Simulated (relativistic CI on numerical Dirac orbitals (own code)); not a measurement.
## Mt35+: sensitivity of the levels to the model

Base calculation: Dirac-Coulomb-Breit CI, separate exchange-only KLI orbitals for each configuration, model QED, unscaled Slater integrals.

Configurations in the expansion (outside the closed core [Kr] 4d10 4f14): 5s²5p⁶5d⁶, 5s²5p⁶5d⁵5f, 5s²5p⁵5d⁷, 5s²5p⁶5d⁵5g, 5s²5p⁶5d⁵6s, 5s²5p⁵5d⁶5f, 5s5p⁶5d⁷, 5s²5p⁶5d⁴5f6s, 5s²5p⁶5d⁵6p, 5s²5p⁵5d⁶5g, 5s5p⁶5d⁶5f, 5s²5p⁶5d⁴6s6p, 5s²5p⁶5d⁵7s, 5s5p⁶5d⁶6s, 5p⁶5d⁷6p, 5s²5p⁶5d⁴6s², 5s²5p⁶5d³5f6s², 5s²5p⁶5d³5g6s², 5s²5p⁵5d⁴5f6s², 5p⁶5d⁸, 5p⁵5d⁹, 5p⁵5d⁸5f. Double excitations out of closed p, d and f shells are left out; levels of such configurations are missing from the list, as are those of other unlisted configurations, and high levels can miss mixing partners. These lack a partner that the ground configuration has and come out too high: 5s²5p⁵5d⁶5g.

The lowest level and the first level of each name with at least 55 % of one term (blank where a level has no safe partner in the second run):

```tsv
Level	Base (cm⁻¹)	Shift (cm⁻¹)
5s²5p⁶5d⁶ ³F4	0	0
5s²5p⁶5d⁶ ³P0	75686	-3
5s²5p⁶5d⁶ ⁵D3	240713	0
5s²5p⁶5d⁶ ³G5	264876	+1
5s²5p⁶5d⁶ ³H6	266014	+1
5s²5p⁶5d⁶ ³P1	323882	+1
5s²5p⁶5d⁶ ³F3	329537	0
5s²5p⁶5d⁶ ⁵D2	499073	-2
5s²5p⁶5d⁶ ⁵D0	507507	-2
5s²5p⁶5d⁶ ³H5	526766	0
5s²5p⁶5d⁶ ¹I6	536705	0
5s²5p⁶5d⁶ ¹D2	645660	+1
5s²5p⁶5d⁶ ¹S0	695425	-1
5s²5p⁵5d⁷ ⁵G°6	1509467	+902
5s²5p⁵5d⁷ ³P°0	1530999	+903
5s²5p⁵5d⁷ ⁵G°5	1766005	+917
```

At this charge energies of transitions that change n are usually good to better than 1 %, and those within a shell (Δn = 0) to a few per cent. Terms inside the open d or f shell come out 10 to 20 % too wide with unscaled integrals.

Q: One thing was changed in a second run, which moved the levels as shown. Which?
A. P86 correlation estimate
B. QED terms removed
C. configuration mixing switched off
D. only the first configuration
E. Breit term removed

A: A. P86 correlation estimate. A correlation estimate moves all levels of a configuration together before mixing; mixed levels move by a weighted share.

LS names give the leading component of a level, which can be under half, so a name can repeat, a term be missing and a line seem to break the LS rules.

Two timed runs behind this needed 29 s of wall time each, on one thread of Arm Neoverse N1. The hosts were shared with other jobs, which can slow a run.
